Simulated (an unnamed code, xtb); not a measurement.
**Redistribution: C3H8BCl + BH(CH3)(NH2) → C3H10BN + BH(CH3)Cl**

Gas-phase species: C3H8BCl `CC(C)BCl`, singlet; BH(CH3)(NH2), singlet; C3H10BN `CC(C)BN`, singlet; BH(CH3)Cl, singlet. The partners trade Cl for NH2; both sit on B, so the bond types are kept.

Shapes, held fixed at every level: PBE0-D4/def2-TZVP. Flexible molecules stand in one conformer, not always the lowest. Programs: unnamed code, xtb 6.7.1. The zero-point and thermal change to 298 K, harmonic and unscaled (PBE0-D4/def2-TZVP), is 0.0 kJ/mol.

| level | kind | ΔH(298 K) (kJ/mol) | less CCSD(T)/CBS estimate |
| --- | --- | --- | --- |
| GFN2-xTB | semi-empirical | -1.6 | -3.4 |
| HF/def2-SVP | Hartree–Fock | +0.9 | -0.9 |
| HF/def2-TZVPP | Hartree–Fock | -0.5 | -2.3 |
| PBE-D4/def2-TZVPP | GGA | +1.2 | -0.6 |
| B2PLYP/def2-TZVPP | double hybrid | +0.6 | -1.2 |
| CCSD(T)/def2-SVP | coupled cluster or CI | +1.2 | -0.6 |
| CCSD/def2-TZVPP | coupled cluster or CI | +0.9 | -0.9 |
| CCSD(T)/CBS estimate | coupled cluster or CI | +1.8 | 0.0 |

The highest level, CCSD(T)/CBS estimate, gives ΔH(298 K) = +1.8 kJ/mol; the levels span -1.6 to +1.8. That is about zero within the method's error. They disagree on the sign: 6 of 8 are positive. The column of differences is taken from that level and isn't an error. No measured value is set beside it here. The CBS estimate extrapolates MP2 from def2-TZVPP and def2-QZVPP and adds CCSD(T) − MP2 in the triple-zeta set, cores frozen.

The unnamed code was a development build.
